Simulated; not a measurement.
Harmonic frequencies (cm⁻¹) at PBE0-D4/def2-TZVP from the program: 30, 83, 148, 217, 303, 371, 414, 483, 569, 606, 668, 703, 709, 841, 887, 890, 931, 1275, 1451, 1452, 1891, 2173, 2175, 3055, 3141, 3142, 3948.

Each molecule was computed in one conformer, which needn't be the lowest.

Question: Which molecule is it?
A. `C[SiH2][AlH][OH]`
B. `[CH3][AlH][O][SiH3]`
C. `CO[SiH2][AlH2]`
D. `[AlH2][O]C[SiH3]`

Answer: A.

Wall-clock times of runs on species here: PBE0-D4/def2-TZVP vibrational analysis (4 runs), 2.4 to 3.6 min each. They ran on 2 threads of Arm Neoverse V1 or Intel Xeon Platinum 8488C (where recorded). Some shared hosts; development build.
